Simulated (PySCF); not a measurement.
**Radial density of Po (polonium, neutral)**

M06-L, [Xe] 4f14 5d10 6s1 6p4 7s1, high-spin 5P determinant (an excited configuration). Calculation: PySCF 2.14, in aug-cc-pwCVTZ-PP with ECP60MDF; scalar relativity through the core potential. This is the valence pseudo-density: the core potential removes the inner electrons and smooths the orbitals near the nucleus.

```json
{"r (bohr)": "0.00563", "4πr²ρ (e/bohr)": "2.373e-05", "4πr²(ρα − ρβ)": "0.0000"}
{"r (bohr)": "0.00948", "4πr²ρ (e/bohr)": "6.061e-05", "4πr²(ρα − ρβ)": "0.0000"}
{"r (bohr)": "0.0159", "4πr²ρ (e/bohr)": "0.0001327", "4πr²(ρα − ρβ)": "0.0000"}
{"r (bohr)": "0.0268", "4πr²ρ (e/bohr)": "0.0002230", "4πr²(ρα − ρβ)": "0.0000"}
{"r (bohr)": "0.0451", "4πr²ρ (e/bohr)": "0.0003067", "4πr²(ρα − ρβ)": "0.0000"}
{"r (bohr)": "0.0758", "4πr²ρ (e/bohr)": "0.0003968", "4πr²(ρα − ρβ)": "0.0000"}
{"r (bohr)": "0.128", "4πr²ρ (e/bohr)": "0.001702", "4πr²(ρα − ρβ)": "0.0001"}
{"r (bohr)": "0.215", "4πr²ρ (e/bohr)": "0.02217", "4πr²(ρα − ρβ)": "0.0008"}
{"r (bohr)": "0.361", "4πr²ρ (e/bohr)": "0.6574", "4πr²(ρα − ρβ)": "0.0299"}
{"r (bohr)": "0.607", "4πr²ρ (e/bohr)": "12.47", "4πr²(ρα − ρβ)": "0.3766"}
{"r (bohr)": "1.02", "4πr²ρ (e/bohr)": "20.50", "4πr²(ρα − ρβ)": "-0.0448"}
{"r (bohr)": "1.72", "4πr²ρ (e/bohr)": "5.588", "4πr²(ρα − ρβ)": "1.5212"}
{"r (bohr)": "2.89", "4πr²ρ (e/bohr)": "1.790", "4πr²(ρα − ρβ)": "0.9675"}
{"r (bohr)": "4.86", "4πr²ρ (e/bohr)": "0.4127", "4πr²(ρα − ρβ)": "0.3129"}
{"r (bohr)": "8.17", "4πr²ρ (e/bohr)": "0.06538", "4πr²(ρα − ρβ)": "0.0652"}
{"r (bohr)": "13.7", "4πr²ρ (e/bohr)": "4.960e-05", "4πr²(ρα − ρβ)": "0.0000"}
```

Energies and moments cover only the electrons outside the core potential. Spin-orbit coupling is strong in this species (close to jj coupling), so the high-spin LS determinant is a model state, not a physical level. The outer electron is Rydberg-like, and this basis confines it to a smaller radius and binds it less than a complete one would.

(1) Where is the radial spin density 4πr²(ρα − ρβ) most negative, and why is it negative at all?

Answers

(1) Around r = 1.02 bohr, down to -0.0448 e/bohr: exchange with the open shell polarises the paired shells in an unrestricted calculation.
